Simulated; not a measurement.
Results of a calculation; reference values are marked as such.
Q: All-electron atom: Es2+ in [Rn] 5f11. Code: a radial shooting solver on a logarithmic mesh with Libxc functionals. Model: scalar-relativistic Kohn-Sham, exchange-only LDA, spin-polarised, spherical densities, finite nucleus; open shells are filled with parallel spins first (spin-orbit coupling, left out, can overturn this in heavy ions); Fermi nuclear charge, rms radius 5.85 fm (estimated from 0.836 A^(1/3) + 0.57 fm). Some entries of the table are withheld. Estimate them.

| orbital | occ. | eigenvalue (eV) | <r^2> (bohr^2) | r(max) (bohr) |
|---|---|---|---|---|
| 1s down | 1 | -138898.5 | 0.0002116 | 0.007072 |
| 1s up | 1 | -138898.5 | 0.0002116 | 0.007072 |
| 2s up | 1 | -26741.83 | 0.003129 | 0.04300 |
| 2s down | 1 | -26741.80 | 0.003129 | 0.04300 |
| 2p up | 3 | -21610.37 | 0.002918 | 0.03757 |
| 2p down | 3 | -21610.35 | 0.002918 | 0.03757 |
| 3s up | 1 | -6915.803 | 0.02008 | 0.1224 |
| 3s down | 1 | -6915.399 | 0.02008 | 0.1224 |
| 3p up | 3 | -5515.108 | 0.02220 | 0.1270 |
| 3p down | 3 | -5514.685 | 0.02220 | 0.1270 |
| 3d up | 5 | -4431.278 | 0.01861 | 0.1042 |
| 3d down | 5 | -4430.933 | 0.01861 | 0.1041 |
| 4s up | 1 | -1842.589 | 0.09121 | 0.2714 |
| 4s down | 1 | -1842.288 | 0.09121 | 0.2714 |
| 4p up | 3 | -1386.305 | 0.1087 | 0.2937 |
| 4p down | 3 | -1386.023 | 0.1087 | 0.2938 |
| 4d up | 5 | -973.9025 | 0.1176 | 0.2962 |
| 4d down | 5 | -973.5908 | 0.1176 | 0.2962 |
| 4f up | 7 | -553.8558 | 0.1118 | 0.2534 |
| 4f down | 7 | -553.4247 | 0.1117 | 0.2534 |
| 5s up | 1 | -431.9924 | 0.3733 | 0.5530 |
| 5s down | 1 | -430.6587 | 0.3726 | 0.5526 |
| 5p up | 3 | -285.7295 | 0.4818 | 0.6188 |
| 5p down | 3 | -284.0770 | 0.4808 | 0.6183 |
| 5d up | 5 | -145.2816 | 0.6535 | 0.6911 |
| 5d down | 5 | -143.3875 | 0.6524 | 0.6903 |
| 6s up | 1 | -72.1097 | 1.817 | (1) |
| 6s down | 1 | -70.3907 | 1.834 | (2) |
| 6p up | 3 | -38.4549 | 2.953 | 1.417 |
| 6p down | 3 | -37.2072 | 3.013 | 1.424 |
| 5f up | 7 | -18.5392 | 1.610 | (3) |
| 5f down | 4 | -16.7271 | 1.686 | (4) |

A: 
(1) 6s up r(max) (bohr): 1.162
(2) 6s down r(max) (bohr): 1.164
(3) 5f up r(max) (bohr): 0.8489
(4) 5f down r(max) (bohr): 0.8486

Time and hardware: the run behind this needed 0.35 s of wall time on one thread (processor not recorded).
